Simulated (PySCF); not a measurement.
C4H8BN. Atoms are numbered in the order given.

```xyz
14

C      1.9690    -0.4846    -0.4900
B      0.7706     0.0180     0.3792
C      0.3081     1.4200     0.7894
N     -0.8316     1.1104     0.2404
C     -0.7694    -0.3842     0.3638
C     -1.4160    -1.1629    -0.7562
H      1.6804    -0.4350    -1.5550
H      2.8913     0.1003    -0.3643
H      2.1851    -1.5455    -0.2831
H      0.6100     2.4564     0.9819
H     -1.1907    -0.6516     1.3425
H     -1.2775    -2.2435    -0.5995
H     -0.9818    -0.9082    -1.7351
H     -2.4984    -0.9651    -0.8087
```

Geometry optimised at PBE0-D3(BJ)/def2-SVP. The structure was generated by enumeration; whether it is a known compound was not checked.

All values below come from M06-2X/def2-TZVP (PySCF).

The molecule is in vacuum.

| Item | Result |
|---|---|
| total energy | -236.76416 hartree |
| highest occupied level | -8.12 eV |
| lowest empty level | -0.12 eV |
| orbital gap | 8.00 eV |
| dipole moment | 0.291 e·Å |
| quadrupole, principal values (traceless, Buckingham form, about the centre of nuclear charge) | -5.17, 0.66, 4.51 D·Å |
| mean static polarisability | 65.0 bohr³ (9.64 Å³) |
| polarisability, principal values | 51.9, 68.4, 74.8 bohr³ |
